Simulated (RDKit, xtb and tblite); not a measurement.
Relaxed torsion scan: SMILES COc1ccc(C(C)=O)cc1 (C9H10O2). Scanned: dihedral C1–O2–C3–C4 and dihedral C5–C6–C7–O9; all other coordinates were relaxed at GFN2-xTB. Points at φ and −φ are mirror images. Heavy atoms are numbered in the order of the SMILES COc1ccc(C(C)=O)cc1, hydrogens after them in the order of the atoms that carry them; the mirror image has the same energies with the sign of each dihedral reversed.

- GFN2-xTB (xtb and tblite)
- MMFF94 // GFN2-xTB (RDKit)
- UFF // GFN2-xTB (RDKit)

Energies in kcal/mol at chosen points (x: dihedral C1–O2–C3–C4 (°); y: dihedral C5–C6–C7–O9 (°)), relative to x = 0, y = 180:

| method | (60, -90) | (-150, 90) | (-120, -60) | (0, 60) | (30, 120) | (-150, 90) | (-150, -90) |
|---|---|---|---|---|---|---|---|
| GFN2-xTB | 7.3 | 4.9 | 6.8 | 2.4 | 3.8 | 4.9 | 5.1 |
| MMFF94 | 7.0 | 5.8 | 5.8 | 3.4 | 4.1 | 5.8 | 6.0 |
| UFF | 10.2 | 8.2 | 7.9 | 4.6 | 5.3 | 8.2 | 8.1 |
